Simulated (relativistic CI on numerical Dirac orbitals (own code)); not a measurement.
Calculated at this level of theory: Dirac-Coulomb-Breit CI, orbitals from a KLI potential per configuration, QED by a radiative potential, unscaled Slater integrals (own radial code, finite nucleus).

The strongest absorption lines from the ground level of an ion, among the configurations computed and to levels below about 19100 eV (vacuum wavelength in nm, gf): 0.06540 (0.0098), 0.06708 (0.031), 0.07353 (0.016), 0.07741 (0.072), 0.09562 (0.024), 0.11005 (0.28), 0.27612 (1.3), 4.2356 (0.035).

(1) Which ion is it?
A. Fm89+
B. Og107+
C. Og109+
D. Mt98+

Results:

(1) B. Og107+ has 11 electrons and the ground level 3s 2S_1/2; the strongest line goes to 3p 2P°_3/2. The pattern of lines fixes the number of electrons, and along that sequence the line energies rise steadily with the charge (about as its square where n changes within one kind of shell, about linearly where n is kept but much faster in heavy ions where fine structure, which grows about as Z⁴, sets the gap, and irregularly where shells cross), which fixes Z. Configurations outside the model, such as inner-shell arrays, can give stronger lines. At this charge energies of transitions that change n are usually good to better than 1 %, and those within a shell (Δn = 0) to a few per cent.

Timing: the calculation behind this took 1.5 s of wall time on one thread (processor not recorded).
